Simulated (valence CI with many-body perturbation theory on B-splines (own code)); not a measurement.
Values are calculated unless marked as measured or tabulated.
**Sensitivity of CI+MBPT for Lr**

Method: relativistic CI+MBPT: three valence electrons over a frozen Dirac-Fock core [Rn] 5f14, radial functions for each j: 6 s, 6 p, 5 d, 5 f, 1 g, with the one-electron correlation potential Σ1 (screened to all orders), the two-electron term Σ2, the three-electron term Σ3, Breit, model QED; selected single and double excitations, second order for the rest, scaled by the run's own slope (own B-spline code, finite nucleus).

For open d shells near neutrality this method errs by about 400 cm⁻¹ on average, and by 1,000 to 3,000 in the worst levels.

The reference run has the lowest level 7s2 7p 2P°_1/2 and an ionisation energy of 4.97201 eV. Its largest variational space holds 6063 state functions.

Names give the largest LS component (configuration and term), which can be under half, so a name can repeat, a term be missing and a line seem to break the LS rules; names also repeat where a configuration has a term twice.

Changed runs:
A. QED terms on → off; three-electron term on → off
B. box radius (bohr) 49.232 → 100
C. size limit of the variational space 10000 → 1500
D. logarithmic knot step 0.27 → 0.8 (bad on purpose)

Excitation energies of the reference run in cm⁻¹, and shifts in cm⁻¹:

```csv
Level,Reference,A,B,C
6d 7s2 2D_3/2,1025,+109,+0.7,+0.9
6d 7s2 2D_5/2,4565,+78,+0.5,+0.6
7s2 7p 2P°_3/2,8622,-36,0,+1.5
6d 7s 7p 4F°_3/2,19898,+248,+0.2,+4.3
7s2 8s 2S_1/2,20532,-30,-0.3,-0.1
6d 7s 7p 4F°_5/2,22158,+217,+0.3,+3.0
7s 7p2 4P_1/2,24073,+105,+0.5,+1.5
6d2 7s 4F_3/2,24528,+286,+0.7,+3.5
6d 7s 7p 4D°_1/2,25420,+171,+0.3,+1.2
6d2 7s 4F_5/2,25486,+282,+0.8,+6.0
6d 7s 7p 4D°_3/2,26172,+226,+0.6,+3.4
6d 7s 7p 4F°_7/2,26789,+187,+0.2,+1.7
Ionisation energy (eV),4.97201,-0.00306,0,0
```

Run D ends with another lowest level, 6d 7s2 2D_3/2, and an ionisation energy of 5.39646 eV.

Run times: 5 timed runs behind this needed 38 to 94 s of wall time each (median 87 s), on one thread of Arm Neoverse V2. The hosts were shared with other jobs, which can slow a run.
